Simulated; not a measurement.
A geometry optimisation was started from the structure below. H6O3Si2 (intended: SMILES O[SiH2]O[SiH2]O), positions of O3 and Si4 exchanged.

```xyz
11

O     -2.0969     0.8674     0.6966
Si    -1.3721    -0.6368     0.2935
O      1.1257     0.3512    -0.3308
Si    -0.2567    -0.4253    -1.0014
O      2.3004     0.5757    -1.5613
H     -1.5643     1.2078     1.4589
H     -0.7168    -1.2213     1.4767
H     -2.4252    -1.5665    -0.1401
H      1.7077    -0.4776     0.7378
H      0.7539     1.6668     0.2139
H      2.5442    -0.3416    -1.8439
```
Charge 0, spin multiplicity 1.

Question: Describe the outcome of relaxing it with PBE0/def2-TZVP, restricted.

Answer: After 40 energy evaluations the energy has fallen by 1523.3 kJ/mol and it rearranges. Against the start: Newly counted as bonds: O3–H9 (1.47 → 0.96 Å), O3–H10 (1.47 → 1.00 Å), Si4–O5 (2.80 → 1.68 Å). The end point (C1): minimum.

Final geometry:
Bond lengths (Å): O1–Si2 1.708, O1–H6 0.958, Si2–Si4 2.444, Si2–H7 1.496, Si2–H8 1.495, O3–Si4 2.063, O3–H9 0.962, O3–H10 0.996, Si4–O5 1.685, O5–H11 0.959; angles (°): Si2–O1–H6 119.3, O1–Si2–Si4 100.3, O1–Si2–H7 106.9, O1–Si2–H8 107.1, Si4–Si2–H7 117.4, Si4–Si2–H8 118.2, H7–Si2–H8 105.9, Si4–O3–H9 108.7, Si4–O3–H10 107.4, H9–O3–H10 108.5, Si2–Si4–O3 83.7, Si2–Si4–O5 93.5, O3–Si4–O5 95.5, Si4–O5–H11 112.8.

Another start of this set ends 352.3 kJ/mol lower at this level (the intended structure, SMILES O[SiH2]O[SiH2]O; C2). Bonds are judged by distance (1.2 times the sum of covalent radii, 1.32 for bridging hydrogen, 1.5 where pieces are held stiffly; atoms across a flat four-ring of two O, N, S or halogen bridges, and doubly bridged s-block atoms, are not joined).
